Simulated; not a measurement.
Species: U LXI. Configuration: [Ar] 3d10 4s2 4p2.

Calculated with a radial shooting solver on a logarithmic mesh with Libxc functionals: Dirac Kohn-Sham, PBEsol, spin-unpolarised, spherical densities, point nucleus; open shells fill j = l - 1/2 first.

Energy parts (Ry):
total: -50156.7941
kinetic: 62831.6923
electron-nucleus: -120631.0359
Hartree: 8301.7926
exchange-correlation: -659.2430

Orbitals (lengths in bohr, moments of r in powers of bohr):
[
 {"orbital": "1s1/2", "occ.": "2", "eigenvalue (Ry)": "-8776.743", "<1/r>": "123.0", "<r>": "0.01364", "small-component weight": "1.28e-01"},
 {"orbital": "2s1/2", "occ.": "2", "eigenvalue (Ry)": "-1851.549", "<1/r>": "31.14", "<r>": "0.05640", "small-component weight": "3.02e-02"},
 {"orbital": "2p1/2", "occ.": "2", "eigenvalue (Ry)": "-1795.617", "<1/r>": "31.01", "<r>": "0.04568", "small-component weight": "3.02e-02"},
 {"orbital": "2p3/2", "occ.": "4", "eigenvalue (Ry)": "-1513.186", "<1/r>": "22.83", "<r>": "0.05586", "small-component weight": "2.56e-02"},
 {"orbital": "3s1/2", "occ.": "2", "eigenvalue (Ry)": "-650.2668", "<1/r>": "11.53", "<r>": "0.1447", "small-component weight": "1.07e-02"},
 {"orbital": "3p1/2", "occ.": "2", "eigenvalue (Ry)": "-625.7742", "<1/r>": "11.42", "<r>": "0.1357", "small-component weight": "1.06e-02"},
 {"orbital": "3p3/2", "occ.": "4", "eigenvalue (Ry)": "-557.9762", "<1/r>": "9.260", "<r>": "0.1528", "small-component weight": "9.33e-03"},
 {"orbital": "3d3/2", "occ.": "4", "eigenvalue (Ry)": "-520.7841", "<1/r>": "9.138", "<r>": "0.1314", "small-component weight": "9.16e-03"},
 {"orbital": "3d5/2", "occ.": "6", "eigenvalue (Ry)": "-506.7940", "<1/r>": "8.703", "<r>": "0.1364", "small-component weight": "8.84e-03"},
 {"orbital": "4s1/2", "occ.": "2", "eigenvalue (Ry)": "-318.7205", "<1/r>": "5.586", "<r>": "0.2867", "small-component weight": "4.91e-03"},
 {"orbital": "4p1/2", "occ.": "2", "eigenvalue (Ry)": "-307.9375", "<1/r>": "5.504", "<r>": "0.2813", "small-component weight": "4.83e-03"},
 {"orbital": "4p3/2", "occ.": "0", "eigenvalue (Ry)": "-284.3658", "<1/r>": "4.746", "<r>": "0.3054", "small-component weight": "4.41e-03"},
 {"orbital": "4d3/2", "occ.": "0", "eigenvalue (Ry)": "-268.4446", "<1/r>": "4.633", "<r>": "0.2906", "small-component weight": "4.25e-03"},
 {"orbital": "4d5/2", "occ.": "0", "eigenvalue (Ry)": "-263.5088", "<1/r>": "4.479", "<r>": "0.2971", "small-component weight": "4.15e-03"},
 {"orbital": "5s1/2", "occ.": "0", "eigenvalue (Ry)": "-188.8996", "<1/r>": "3.280", "<r>": "0.4795", "small-component weight": "2.81e-03"}
]

The highest occupied level is 4p1/2 at -4189.7 eV. The density falls to 0.001 e/bohr^3 at r = 0.73 bohr. For comparison, the ionisation energy in NIST's Atomic Spectra Database is 4214 eV (theoretical). In exact Kohn-Sham theory the highest level is minus the ionisation energy; the functional's error, spin-orbit coupling or QED terms that a run lacks, the filling of open shells and the uncertainty of a tabulated value can all part the two.

Beside tabulated values, note that spin-unpolarised runs miss the spin-polarisation part of the exchange energy of open shells.

Cost: the run behind this took 0.14 s of wall time on one thread (processor not recorded).
